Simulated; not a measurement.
`N=C(Br)CO` + `[SH][GeH3]` → `OC[S][GeH3]` + `N=CBr`  (substitution at a C–C bond)

Calculated with an electronic-structure code (gas phase, PBE0-D4/def2-TZVP geometries, no zero-point term in ΔE). CBS: MP2 limit from def2 TZ/QZ plus the TZ coupled-cluster correction, frozen cores. DFT in def2-TZVPP. B3LYP here is the variant with VWN-RPA as its local correlation; programs differ in this. For Br, Ge outer-core shells are correlated without core-valence functions, which leaves a few kJ/mol of doubt a bond. Scalar relativity is left out up to krypton. One conformer a species, not always the lowest.

`N=C(Br)CO`:

```xyz
9

N    -0.790   -0.690   -1.053
C     0.196   -0.068   -0.614
Br    1.734    0.432   -1.653
C     0.280    0.365    0.816
O    -0.847   -0.011    1.539
H    -0.751   -0.937   -2.036
H     0.415    1.456    0.831
H     1.192   -0.072    1.247
H    -1.429   -0.476    0.922
```

`[SH][GeH3]`:

Z-matrix (Å, degrees):
```
Ge
S 1 2.224
H 1 1.536 2 110.4
H 1 1.533 2 104.8 3 119.2
H 1 1.536 2 110.4 3 -121.7
H 2 1.343 1 94.6 3 60.6
```

`OC[S][GeH3]`:

Z-matrix (Å, degrees):
```
C
S 1 1.831
O 1 1.392 2 115.0
H 1 1.096 2 108.5 3 127.1
H 1 1.090 2 105.1 3 -117.1
Ge 2 2.215 1 99.5 3 -85.0
H 3 0.962 1 109.1 2 61.8
H 6 1.539 2 110.0 1 -62.9
H 6 1.532 2 106.9 1 176.2
H 6 1.543 2 110.0 1 56.7
```

`N=CBr`:

Cartesian coordinates in Å:
```
N -0.671 -0.384 -0.643
C 0.152 0.132 0.136
Br 0.487 1.998 0.103
H -0.731 -1.391 -0.494
H 0.762 -0.354 0.898
```

```csv
level,ΔE (eV)
ωB97X-V,0.56
ωB97M-V,0.56
B3LYP,0.54
SCS-MP2/def2-TZVPP,0.57
SCS-MP2/def2-QZVPP,0.55
HF/CBS(def2),0.57
MP2/CBS(def2),0.57
CCSD/CBS(def2),0.55
```

Problem. What does CCSD(T)/CBS give? (Estimate.)

Solution. Computed: +0.55 eV. The listed levels differ from it by 0.01, 0.01, -0.01, 0.02, 0.00, 0.02, 0.02, 0.00 eV.

Largest T1 diagnostic among the species: 0.012.

From PBE to PBE0 (25 % exact exchange), in def2-TZVPP and without D4, ΔE moves by +0.04 eV.

CCSD(T)/CBS has its own doubt, a few kJ/mol and more with outer-core shells, so smaller differences from it don't rank the levels.

Wall-clock times of runs on species here (5 to 10 atoms): PBE0-D4/def2-TZVPP single point (4 runs), 1.6 to 3.3 s each; B97M-V/def2-TZVPP single point (3 runs), 4 to 11 s each; wB97M-V/def2-TZVPP single point (4 runs), 6 to 12 s each; MP2/def2-QZVPP single point (4 runs), 7.5 to 26 s each; PBE0-D4/def2-TZVP vibrational analysis (3 runs), 33 s to 2.5 min each; CCSD(T)/def2-TZVPP single point (4 runs), 13 s to 3.6 min each. They ran on 2 to 4 threads of Arm Neoverse V1 or Arm Neoverse V2 (where recorded). Some hosts were shared, and the program was a development build.
